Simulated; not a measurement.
Start from `CCCCN` and change one atom or group to get `CCC[SiH2]Cl`.

PBE0-D4/def2-TZVP geometries, multiplicity 1. Each molecule was computed in one conformer, which needn't be the lowest.

```tsv
property	`CCCCN`
size of the dipole moment (ωB97M-V/def2-TZVPP) / D	1.26
HOMO energy (PBE0/def2-TZVPP) / eV	-6.79
size of the dipole moment (PBE/def2-TZVPP) / D	1.21
LUMO energy (B3LYP/def2-TZVPP) / eV	0.69
HOMO–LUMO gap (B3LYP/def2-TZVPP) / eV	7.25
LUMO energy (PBE/def2-TZVPP) / eV	0.23
```

(1) Give the same properties after the change, and the shifts. (Estimate.)

## Answers

(1) Computed: 
```json
{"property": "size of the dipole moment (ωB97M-V/def2-TZVPP) / D", "`CCC[SiH2]Cl`": "1.86", "shift": "0.60"}
{"property": "HOMO energy (PBE0/def2-TZVPP) / eV", "`CCC[SiH2]Cl`": "-8.43", "shift": "-1.64"}
{"property": "size of the dipole moment (PBE/def2-TZVPP) / D", "`CCC[SiH2]Cl`": "1.84", "shift": "0.63"}
{"property": "LUMO energy (B3LYP/def2-TZVPP) / eV", "`CCC[SiH2]Cl`": "0.24", "shift": "-0.45"}
{"property": "HOMO–LUMO gap (B3LYP/def2-TZVPP) / eV", "`CCC[SiH2]Cl`": "8.45", "shift": "1.20"}
{"property": "LUMO energy (PBE/def2-TZVPP) / eV", "`CCC[SiH2]Cl`": "-0.44", "shift": "-0.67"}
```

With PBE0 the HOMO falls by 1.64 eV and the LUMO falls by 0.58 eV, so the gap widens by about 1.06 eV. PBE moves the HOMO by -1.82 eV and ωB97M-V by -1.43 eV. Dipoles are sizes alone; their direction can turn.

B3LYP here is the variant with VWN-RPA as its local correlation; programs differ in this.

Positive LUMOs are unbound, so they and the gaps depend on the basis.

Wall-clock times of runs on species here (14 to 16 atoms): PBE0-D4/def2-TZVPP single point (2 runs), 1.9 to 4.4 s each; wB97M-V/def2-TZVPP single point (2 runs), 7 to 16 s each; PBE0-D4/def2-TZVP relaxation (2 runs), 16 to 38 s each. They ran on 4 threads of Arm Neoverse V1 or Intel Xeon 6975P-C. The hosts were shared, so the times are rough. The program was a development build.
